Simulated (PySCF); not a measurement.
NMR data sheet: C₄H₁₂N₂Si

```yaml
Formula: C4H12N2Si
SMILES: CC(C)/C=N\N[SiH3]
Point_group_of_the_computed_structure: C1
Degrees_of_unsaturation: 1
Carbon_signals: 3
Proton_signals: 5
```

Bonds (- single, = double, # triple, : aromatic): C1-C2, C2-C3, C2-C4, C4=N5, N5-N6, N6-Si7. C1 carries H8, H9, H10; C2 carries H11; C3 carries H12, H13, H14; C4 carries H15; N6 carries H16; Si7 carries H17, H18, H19. Stereochemistry as in CC(C)/C=N\N[SiH3].

PySCF 2.14.0 with density-fitted response routines calculation with shielding tensors at PBE0/pcSseg-1 (GIAO) and geometry from GFN2-xTB; rapidly exchanging positions averaged, a single conformation, non-relativistic Hamiltonian, no solvent.

Chemical shifts δ = σref − σ; TMS for $^{1}$H (σref 31.72), $^{13}$C (σref 186.93), $^{29}$Si (σref 349.16); $^{15}$N (σref 267.73) vs NH3, all at this level.

```tsv
carbon	δC, type	δH (multiplicity)	HMBC from (2–3 bonds)	span of the C tensor (ppm)
C1/C3	21.9, CH3	1.02 (d)	H15, H11, H8/H9/H10/H12/H13/H14	35
C2	24.3, CH	2.44 (m)	H15, H8/H9/H10/H12/H13/H14	39
C4	146.1, CH	6.27 (d)	H11, H8/H9/H10/H12/H13/H14	166
```

Other nuclei:
```csv
atoms,nucleus,environment,δ (ppm),σ (ppm)
H16,$^{1}$H,hydrogen on a nitrogen bonded to O or N,4.90,26.81
H17/H18/H19,$^{1}$H,hydrogen on a silicon bonded to N,4.80,26.91
Si7,$^{29}$Si,"silicon bonded to N, 3 H",-57.6,406.8
N5,$^{15}$N,imine nitrogen,370.7,-103.0
N6,$^{15}$N,nitrogen bonded to O or N,110.3,157.4
```

- Carbon types of the structure: 2 × CH, 2 × CH3, leaving 4 H on heteroatoms.
- δC 146.1: C=N carbon.
- δC 24.3: sp3 CH; saturated and bonded to C and H only.
- δC 21.9: methyl carbon; aliphatic region, no heteroatom directly attached.
- δH 6.27: hydrogen on a C=N carbon.
- δH 4.90: hydrogen on a nitrogen bonded to O or N; exchangeable; this is the value without hydrogen bonding to other molecules.

The OH or NH signal is concentration- and solvent-dependent in practice; the value given is the gas-phase one. Shifts are as computed. Against solution values, carbons near 30 ppm lie about +3 ppm off and those near 130 ppm about +5 ppm. Of 1211 compounds with measured shifts, 218 miss one by over three times the rms of a fit or turn the order of signals round; such compounds aren't used in these exercises. Experimental scales use liquid or dissolved standards, which lie at an offset from isolated NH3 (liquid NH3: subtract about 20 ppm). Unscaled 15N shifts of sp2 nitrogen come out 20 to 40 ppm too high even then. Multiplicities follow the n + 1 count of equivalent neighbours, as no J values were calculated; m marks all less simple cases, F and P coupling included.

The PBE0/pcSseg-1 NMR shielding run behind this (19 atoms in its input) took 33 s of wall time on one thread of Arm Neoverse V1, with a peak memory of 0.83 GiB. The host was shared, so the time is rough.
